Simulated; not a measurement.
Values are calculated unless marked as measured or tabulated.
All-electron atom: Fr4+ in [Hg] 6p3. Code: a radial shooting solver on a logarithmic mesh with Libxc functionals. Model: scalar-relativistic Kohn-Sham, r2SCAN, spin-polarised, spherical densities, finite nucleus; open shells are filled with parallel spins first (spin-orbit coupling, left out, can overturn this in heavy ions); meta-GGA in the generalised Kohn-Sham scheme; Fermi nuclear charge, rms radius 5.6951 fm.

Normalised radial functions P(r) = r R(r), r in bohr:

| r | 5p down | 6s up | 6p down |
|---|---|---|---|
| 0.0005778 | 0.0016 | 0.0351 | 0.0007 |
| 0.0007768 | 0.0026 | 0.0433 | 0.0011 |
| 0.001044 | 0.0043 | 0.0530 | 0.0018 |
| 0.001404 | 0.0069 | 0.0641 | 0.0029 |
| 0.001888 | 0.0111 | 0.0764 | 0.0047 |
| 0.002538 | 0.0178 | 0.0893 | 0.0075 |
| 0.003412 | 0.0285 | 0.1013 | 0.0120 |
| 0.004588 | 0.0452 | 0.1103 | 0.0190 |
| 0.006168 | 0.0707 | 0.1124 | 0.0297 |
| 0.008293 | 0.1081 | 0.1029 | 0.0455 |
| 0.01115 | 0.1603 | 0.0758 | 0.0674 |
| 0.01499 | 0.2269 | 0.0269 | 0.0954 |
| 0.02015 | 0.2995 | -0.0424 | 0.1259 |
| 0.0271 | 0.3550 | -0.1181 | 0.1491 |
| 0.03643 | 0.3503 | -0.1680 | 0.1469 |
| 0.04898 | 0.2314 | -0.1468 | 0.0965 |
| 0.06585 | -0.0262 | -0.0264 | -0.0122 |
| 0.08854 | -0.3460 | 0.1504 | -0.1463 |
| 0.119 | -0.5063 | 0.2417 | -0.2115 |
| 0.16 | -0.2625 | 0.1007 | -0.1045 |
| 0.2152 | 0.3296 | -0.2068 | 0.1461 |
| 0.2893 | 0.7315 | -0.3327 | 0.3016 |
| 0.3889 | 0.3759 | -0.0218 | 0.1194 |
| 0.5229 | -0.5631 | 0.4281 | -0.2838 |
| 0.7031 | -1.2487 | 0.4182 | -0.4538 |
| 0.9452 | -1.1574 | -0.1695 | -0.1072 |
| 1.271 | -0.6179 | -0.7835 | 0.4933 |
| 1.709 | -0.1926 | -0.9042 | 0.8388 |
| 2.297 | -0.0322 | -0.5762 | 0.7183 |
| 3.088 | -0.0026 | -0.2067 | 0.3577 |
| 4.152 | -0.0001 | -0.0367 | 0.0983 |
| 5.583 | 0.0000 | -0.0027 | 0.0134 |

5p down: eigenvalue -186.81 eV, 3 radial nodes at r = 0.0642, 0.184, 0.442 bohr, <r> = 0.847 bohr, 90 % of the charge inside 1.21 bohr. 6s up: eigenvalue -67.944 eV, 5 radial nodes at r = 0.0170, 0.0690, 0.177, 0.394, 0.881 bohr, <r> = 1.70 bohr, 90 % of the charge inside 2.40 bohr. 6p down (empty): eigenvalue -44.744 eV, 4 radial nodes at r = 0.0641, 0.183, 0.426, 0.998 bohr, <r> = 1.99 bohr, 90 % of the charge inside 2.82 bohr.

The run behind this needed 0.3 s on one thread (processor not recorded).
